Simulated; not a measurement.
All-electron atom: Rf7+ in [Hg] 5f12 6p5 (not the ground configuration). Method: scalar-relativistic Kohn-Sham, LDA (Slater exchange, Perdew-Wang correlation), spin-polarised, spherical densities, finite nucleus; open shells are filled with parallel spins first (spin-orbit coupling, left out, can overturn this in heavy ions); Fermi nuclear charge, rms radius 5.95 fm (estimated from 0.836 A^(1/3) + 0.57 fm); computed with a radial shooting solver on a logarithmic mesh with Libxc functionals.

X-ray form factor f0, the Fourier transform of the density (f0(0) = 97):

| sin(theta)/lambda (1/angstrom) | f0 (electrons) |
|---|---|
| 0.05 | 96.362 |
| 0.1 | 94.511 |
| 0.15 | 91.627 |
| 0.2 | 87.969 |
| 0.25 | 83.825 |
| 0.3 | 79.466 |
| 0.4 | 70.940 |
| 0.5 | 63.433 |
| 0.6 | 57.180 |
| 0.8 | 47.713 |
| 1 | 40.907 |
| 1.25 | 34.571 |
| 1.5 | 29.566 |
| 2 | 21.756 |

Run time: the calculation behind this needed 0.41 s of wall time on one thread (processor not recorded).
